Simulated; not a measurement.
A geometry relaxed with B3LYP-D3(BJ)/def2-TZVP, charge 0, multiplicity 1:

```xyz
5

O      1.0682    -0.4740    -0.0476
C     -0.0940     0.1050     0.0108
B     -1.6064     0.7991     0.0806
O     -1.1325    -0.6260    -0.0668
H      1.7647     0.1959     0.0231
```

Task: Write the SMILES and the bond lengths and angles.

Result: `OC1=BO1`
Bonds (Å): O1–C2 1.300, O1–H5 0.969, C2–B3 1.666, C2–O4 1.272, B3–O4 1.509. Bond angles (°): C2–O1–H5 109.4, O1–C2–B3 178.2, O1–C2–O4 118.1, B3–C2–O4 60.1, C2–B3–O4 46.9, C2–O4–B3 73.0.
